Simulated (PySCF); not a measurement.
Identify the unknown among the candidates.

All candidates are C8H11N.

| technique | computed result |
| --- | --- |
| Rotational structure | rotational constants A, B, C: 1.925, 1.549, 0.967 GHz [GFN2-xTB] |
| NMR, other nuclei | isotropic shieldings of nuclei other than C and H, by class: -27 (1 N) ppm [GIAO PBE0/pcSseg-1] |
| 1H NMR | chemical shifts (computed TMS as zero) by class: 5.86 (1 H), 5.61 (1 H), 5.40 (1 H), 2.70 (1 H), 2.25 (1 H), 2.19 (1 H), 2.03 (1 H), 2.02 (1 H), 1.88 (1 H), 1.84 (1 H), 1.30 (1 H) ppm [GIAO PBE0/pcSseg-1] |
| 13C NMR | chemical shifts (computed TMS as zero) by class: 149.5 (1 C), 129.1 (1 C), 123.9 (1 C), 58.0 (1 C), 40.3 (1 C), 36.8 (1 C), 33.4 (1 C), 30.9 (1 C) ppm [GIAO PBE0/pcSseg-1] |
| Dipole | 4.22 D [PBE0/pcSseg-1] |

Electronic properties: PySCF, gas phase, density fitting. Levels stand in brackets. The structure is a single GFN2-xTB conformer in the gas phase; no vibrational or solvent corrections. NMR values are class means; diastereotopic atoms form classes of their own.

Problem. Which candidate is it?
A. `C#CC[C@@H](C)[C@@H](C)C#N`
B. `C[C@@H]1C[C@H]2C[C@@H]1[C@@H]2C#N`
C. `CCc1ccccc1N`
D. `C=C[C@@H]1CCC[C@H]1C#N`
E. `N#C[C@@H]1C[C@@H]2CC[C@H]1C2`

Solution. D. It is `C=C[C@@H]1CCC[C@H]1C#N`. Numbering: `[CH2:1]=[CH:2][C@@H:3]1[CH2:4][CH2:5][CH2:6][C@H:7]1[C:8]#[N:9]`. Its formula, C8H11N, gives 4 degrees of unsaturation: 1 ring and 3 π bonds in the structure found. 8 carbons fall into 8 classes; from least to most shielded: alkene CH carbon [C2] (149.5 ppm), nitrile carbon [C8] (129.1 ppm), terminal =CH2 carbon [C1] (123.9 ppm), allylic carbon [C3] (58.0 ppm), ring CH2 carbon [C4] (40.3 ppm), ring CH2 carbon [C6] (36.8 ppm), sp3 carbon next to a nitrile [C7] (33.4 ppm), ring CH2 carbon [C5] (30.9 ppm). Hydrogen classes from least to most shielded: 1 H on an alkene CH carbon, C2 (5.86 ppm), 1 H on a terminal =CH2 carbon, C1 (5.61 ppm), 1 H on a terminal =CH2 carbon, C1 (5.40 ppm), 1 H on an allylic carbon, C3 (2.70 ppm), 1 H on an sp3 carbon next to a nitrile, C7 (2.25 ppm), 1 H on a ring CH2 carbon, C6 (2.19 ppm), 1 H on a ring CH2 carbon, C6 (2.03 ppm), 1 H on a ring CH2 carbon, C4 (2.02 ppm), 1 H on a ring CH2 carbon, C5 (1.88 ppm), 1 H on a ring CH2 carbon, C5 (1.84 ppm), 1 H on a ring CH2 carbon, C4 (1.30 ppm). The other shieldings belong to: -27 ppm, nitrile nitrogen [N9]. The optimised geometry has point group C1 and is an asymmetric top.

The others, at the same levels:
- `C#CC[C@@H](C)[C@@H](C)C#N` fails: its computed 13C shifts are 125.7 (1 C), 87.9 (1 C), 77.1 (1 C), 42.3 (1 C), 28.7 (1 C), 27.4 (1 C), 19.5 (1 C), 17.0 (1 C) ppm, 1H shifts are 3.37 (1 H), 2.51 (1 H), 2.26 (1 H), 1.57 (1 H), 1.49 (1 H), 1.36 (3 H), 1.12 (3 H) ppm and rotational constant A is 2.064 GHz (against 1.925 GHz).
- `C[C@@H]1C[C@H]2C[C@@H]1[C@@H]2C#N` fails: its computed 13C shifts are 126.8 (1 C), 52.3 (1 C), 47.2 (1 C), 41.3 (1 C), 37.6 (1 C), 37.1 (1 C), 33.3 (1 C), 20.6 (1 C) ppm, 1H shifts are 2.62 (1 H), 2.57 (1 H), 2.33 (1 H), 2.15 (1 H), 2.04 (1 H), 1.95 (1 H), 1.13 (1 H), 1.12 (3 H), 1.09 (1 H) ppm and rotational constant A is 3.295 GHz (against 1.925 GHz).
- `CCc1ccccc1N` fails: its computed 13C shifts are 149.0 (1 C), 135.6 (1 C), 133.0 (1 C), 131.0 (1 C), 122.9 (1 C), 118.3 (1 C), 29.5 (1 C), 17.7 (1 C) ppm, 1H shifts are 7.32 (1 H), 7.30 (1 H), 6.91 (1 H), 6.73 (1 H), 3.42 (2 H), 2.57 (2 H), 1.10 (3 H) ppm and rotational constant A is 2.627 GHz (against 1.925 GHz).
- `N#C[C@@H]1C[C@@H]2CC[C@H]1C2` fails: its computed 13C shifts are 127.6 (1 C), 43.7 (1 C), 40.7 (1 C), 40.4 (1 C), 39.6 (1 C), 32.1 (1 C), 30.1 (1 C), 27.6 (1 C) ppm, 1H shifts are 2.51 (1 H), 2.29 (1 H), 2.16 (1 H), 2.16 (1 H), 2.02 (1 H), 1.67 (1 H), 1.60 (1 H), 1.41 (1 H), 1.37 (1 H), 1.29 (1 H), 1.16 (1 H) ppm and rotational constant A is 3.033 GHz (against 1.925 GHz).

Each candidate is one conformer, not necessarily the lowest. Dipoles, sizes and rotational constants follow the conformer. The torsions of the flexible species, by atom-mapped SMILES:
- `[CH:1]#[C:2][CH2:3][C@@H:4]([CH3:5])[C@@H:6]([CH3:7])[C:8]#[N:9]`: C2–C3–C4–C5 174°, C3–C4–C6–C7 172°
- `[CH3:1][CH2:2][c:3]1[cH:4][cH:5][cH:6][cH:7][c:8]1[NH2:9]`: C1–C2–C3–C4 -94°, H–N9–C8–C7 18°, H–N9–C8–C7 156°

The conformers of `C=C[C@@H]1CCC[C@H]1C#N`, `C[C@@H]1C[C@H]2C[C@@H]1[C@@H]2C#N` and `N#C[C@@H]1C[C@@H]2CC[C@H]1C2` aren't listed.

Run times: 5 timed runs behind this (PBE0/pcSseg-1 NMR shielding; inputs of 20 atoms) took 30 to 46 s of wall time each (median 34 s), on one thread of Arm Neoverse V1 (where recorded). Some hosts were shared with other jobs, which can slow a run.
